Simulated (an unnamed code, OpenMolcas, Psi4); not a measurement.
## A small benchmark: dipole moment

8 molecules; the dipole moment in D, computed less measured. Shapes, held fixed at every level: PBE0-D4/def2-TZVP. No vibrational averaging. Dipoles are compared by magnitude; molecules under 1 D, whose direction can flip, are left out. Programs: unnamed code, OpenMolcas 26.06, Psi4 1.11. A level may come from different programs for different species; with the same settings they agree closely. Measured values: NIST CCCBDB.

Levels: A = SVWN5/def2-SVPD; B = TPSS/def2-SVPD; C = r2SCAN/def2-SVPD; D = wB97M-V/def2-TZVPP.

```
                      molecule  measured      A      B      C      D
       CH2Br2 (dibromomethane)      1.43  -0.02   0.00  +0.04  +0.07
          CH3I (methyl iodide)      1.62  +0.04  +0.06  +0.11  +0.05
CHCl2F (dichlorofluoromethane)      1.29  -0.07  -0.05  -0.04  -0.04
       CHF3 (trifluoromethane)      1.65  -0.10  -0.11  -0.09  -0.09
         C2H3Cl (SMILES C=CCl)      1.45  -0.08  +0.01  -0.01  -0.07
     C2H3N (SMILES [C-]#[N+]C)      3.85  +0.27  +0.10  +0.16  -0.04
     C2HF3 (trifluoroethylene)      1.40  -0.19  -0.20  -0.20  -0.18
               C2H4O (oxirane)      1.89  -0.05  -0.06  -0.04  -0.01
```

Which level does best on this set, which worst, and which err to one side?


```csv
level,kind,mean error,mean absolute error,worst case
SVWN5/def2-SVPD,LDA,-0.025,0.103,C2H3N
TPSS/def2-SVPD,meta-GGA,-0.031,0.074,C2HF3
r2SCAN/def2-SVPD,meta-GGA,-0.009,0.086,C2HF3
wB97M-V/def2-TZVPP,range-separated hybrid,-0.039,0.069,C2HF3
```

On this set wB97M-V/def2-TZVPP has the smallest mean absolute error and SVWN5/def2-SVPD the largest. SVWN5/def2-SVPD is too low in 6 of 8; wB97M-V/def2-TZVPP is too low in 6 of 8. All levels miss C2HF3 on one side: the cause may be the shape, the tabulated value or an error that the levels share. The levels differ in basis as well as in method. The tabulated value of C2HF3 is in doubt (older tables, estimates, or at odds with other calculations) and kept here. Over the 7 molecules whose values aren't doubted the mean absolute errors are A 0.090; B 0.056; C 0.070; D 0.053. The smallest two are near a tie. The largest two are near a tie. For atoms past krypton def2 sets carry core potentials with scalar relativity. Relativity is left out for Br. The set is small.

Wall times: wB97M-V/def2-TZVPP single point in the unnamed code (8 runs, 5 to 7 atoms), 1.7 to 6.5 s each on 2 to 4 threads; PBE0-D4/def2-TZVP vibrational analysis in the unnamed code (8 runs, 5 to 7 atoms), 11 to 42 s each on 2 to 4 threads. They ran on various AMD EPYC, Arm Neoverse and Intel Xeon processors (where recorded). Each time covers all that its run computed. Some hosts were shared, so the times are rough. The unnamed code was a development build.
